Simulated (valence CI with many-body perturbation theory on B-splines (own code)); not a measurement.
## Forbidden lines of Cm72+

Level of theory: configuration interaction combined with many-body perturbation theory (CI+MBPT): six valence electrons over a frozen Dirac-Fock core [Ar], radial functions for each j: 7 s, 7 p, 8 d, 6 f, 4 g, 1 h, with the one-electron correlation potential Σ1, the two-electron term Σ2, the three-electron term Σ3, Breit, model QED; selected CI, second order for the rest, scaled by the run's own slope (own B-spline code, finite nucleus).

The last digits are not significant, and no measured levels were compared; by estimate large intervals hold to a few tenths of a per cent, small ones and those within an open d or f shell to about a per cent. Core correlation moves these levels by up to 15000 cm⁻¹, and in measured spectra 5 to 20 % of such shifts remained as error; rates that hang on mixing are uncertain with them. Among the levels kept, up to 640 cm⁻¹ of a level comes from second order outside the variational space, and about a tenth of that is noise between levels of different J, which matters for small intervals. The list stops below the first excitations out of the core. Only levels of the ground parity were solved; by the run's estimate the other parity begins above the list, which can be wrong where configurations are misplaced.

Lines 1 to 25 of 25 in falling wavelength, among levels below 2975800 cm⁻¹, chosen from the decays that carry over 1 % of a level's rate. Wavelengths and rates use the calculated energies. Electric multipoles are in the length gauge with retardation, E1 and E2 with the static RPA response of the core. M1 uses the relativistic operator with retardation. Weak lines are less certain than strong ones. Lines between different terms over intervals too small for the method are left out, as are lines whose strength nearly cancels. The highest levels of a list are the least certain. Branching is blank where the lifetime is uncertain.

Levels are named by their leading jj configuration (3d3/2^4 stands for four electrons in 3d with j = 3/2), which in mixed levels can hold well under half, so a name can repeat and another be missing. Letters in brackets count levels of one name in rising energy.

```
λ vac (nm)                      Upper                      Lower  Type   A (s⁻¹)  Branch %
     101.6      (3d3/2^4 3d5/2^2) J=2      (3d3/2^4 3d5/2^2) J=4    E2  6.69e-02     100.0
     45.44      (3d3/2^3 3d5/2^3) J=0  (3d3/2^3 3d5/2^3) J=1 [a]    M1  1.24e+05          
     42.39      (3d3/2^4 3d5/2^2) J=0      (3d3/2^4 3d5/2^2) J=2    E2  2.05e+01     100.0
     36.79  (3d3/2^3 3d5/2^3) J=4 [b]      (3d3/2^3 3d5/2^3) J=5    M1  2.13e+04       1.7
     28.45  (3d3/2^3 3d5/2^3) J=4 [b]  (3d3/2^3 3d5/2^3) J=4 [a]    M1  5.27e+04       4.3
     26.56  (3d3/2^3 3d5/2^3) J=2 [b]  (3d3/2^3 3d5/2^3) J=3 [a]    M1  1.04e+05       1.1
     6.265  (3d3/2^3 3d5/2^3) J=1 [a]      (3d3/2^4 3d5/2^2) J=0    M1  2.54e+07      13.8
     5.645  (3d3/2^3 3d5/2^3) J=3 [a]      (3d3/2^4 3d5/2^2) J=2    M1  4.19e+07      26.3
     5.458  (3d3/2^3 3d5/2^3) J=1 [a]      (3d3/2^4 3d5/2^2) J=2    M1  1.59e+08      86.2
     5.356  (3d3/2^3 3d5/2^3) J=4 [a]      (3d3/2^4 3d5/2^2) J=4    M1  1.36e+08     100.0
     5.348  (3d3/2^3 3d5/2^3) J=3 [a]      (3d3/2^4 3d5/2^2) J=4    M1  1.17e+08      73.7
     5.246  (3d3/2^3 3d5/2^3) J=1 [b]      (3d3/2^4 3d5/2^2) J=0    M1  6.29e+07      94.0
     5.160      (3d3/2^3 3d5/2^3) J=6      (3d3/2^4 3d5/2^2) J=4    E2  6.39e+03     100.0
     5.147  (3d3/2^3 3d5/2^3) J=2 [a]      (3d3/2^4 3d5/2^2) J=2    M1  8.36e+07      99.9
     5.137      (3d3/2^3 3d5/2^3) J=5      (3d3/2^4 3d5/2^2) J=4    M1  2.88e+07      99.8
     5.107  (3d3/2^3 3d5/2^3) J=3 [b]      (3d3/2^4 3d5/2^2) J=2    M1  1.35e+07      29.9
     4.873      (3d3/2^3 3d5/2^3) J=0      (3d3/2^4 3d5/2^2) J=2    E2  2.15e+05          
     4.862  (3d3/2^3 3d5/2^3) J=3 [b]      (3d3/2^4 3d5/2^2) J=4    M1  3.16e+07      69.8
     4.668  (3d3/2^3 3d5/2^3) J=1 [b]      (3d3/2^4 3d5/2^2) J=2    M1  3.86e+06       5.8
     4.666  (3d3/2^3 3d5/2^3) J=3 [c]      (3d3/2^4 3d5/2^2) J=2    M1  1.82e+07      57.9
     4.656  (3d3/2^3 3d5/2^3) J=2 [b]      (3d3/2^4 3d5/2^2) J=2    M1  9.53e+06      97.2
     4.508  (3d3/2^3 3d5/2^3) J=4 [b]      (3d3/2^4 3d5/2^2) J=4    M1  1.10e+06      88.8
     4.508  (3d3/2^3 3d5/2^3) J=4 [b]      (3d3/2^4 3d5/2^2) J=4    E2  4.71e+04       3.8
     4.461  (3d3/2^3 3d5/2^3) J=3 [c]      (3d3/2^4 3d5/2^2) J=4    M1  1.32e+07      41.9
     4.452  (3d3/2^3 3d5/2^3) J=2 [b]      (3d3/2^4 3d5/2^2) J=4    E2  1.02e+05       1.0
```

The calculation behind this took 2.8 min on one thread of Intel Xeon at 2.3 GHz. The host was shared with other jobs, which can slow a run.
